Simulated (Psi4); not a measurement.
Input for Psi4:
```
memory 2 GB

molecule {
0 2
C    -0.00000000    0.00000000    0.00000000
H     1.04564432   -0.21448212    0.00100559
H    -0.70856641   -0.79831135   -0.00287670
H    -0.33707791    1.01279347    0.00187111
}

set {
  basis def2-svp
  reference uks
}

energy('b3lyp')
print_variables()
```

Question: What does this run give for the number of basis functions, nuclear repulsion energy, total energy, dipole moment?

Answer: 
| Quantity | Result |
|---|---|
| number of basis functions | 29 |
| nuclear repulsion energy | 9.7823 Eh |
| total energy | -39.8083 Eh |
| dipole moment | 0.00 D |

These values belong to the state on which the SCF converged, which isn't shown to be the lowest.
